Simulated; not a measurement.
At+, 84 electrons, occupied as [Hg] 6p4. Method: scalar-relativistic Kohn-Sham, r2SCAN, spin-polarised, spherical densities, finite nucleus; open shells are filled with parallel spins first (spin-orbit coupling, left out, can overturn this in heavy ions); meta-GGA in the generalised Kohn-Sham scheme; Fermi nuclear charge, rms radius 5.5391 fm; computed with a radial shooting solver on a logarithmic mesh with Libxc functionals.

Radial electron density D(r) = 4 pi r^2 rho(r):

```
   r/bohr * D(r) (the largest magnitude, 163, reaches the edge; | marks zero)
 0.003125 |                    *
 0.004235 |                          *
 0.005694 |                                 *
 0.007717 |                                      *
  0.01046 |                                       *
  0.01418 |                                     *
  0.01906 |                                   *
  0.02583 |                                      *
    0.035 |                                                *
  0.04744 |                                                      *
   0.0643 |                                                *
  0.08644 |                                          *
   0.1172 |                                                 *
   0.1588 |                                              *
   0.2152 |                              *
   0.2893 |                                 *
   0.3921 |                               *
   0.5314 |                *
   0.7202 |         *
    0.976 |       *
    1.312 |   *
    1.778 | *
     2.41 |*
    3.267 *
    4.392 *
    5.952 *
    8.067 *
```

D(r) has 4 maxima, at r = 0.00997, 0.0471, 0.131, 0.334 bohr, and minima at 0.0195, 0.0837, 0.237 bohr, inside which lie 1.86, 10.92, 30.09 electrons.

The run behind this needed 0.29 s on one thread (processor not recorded).
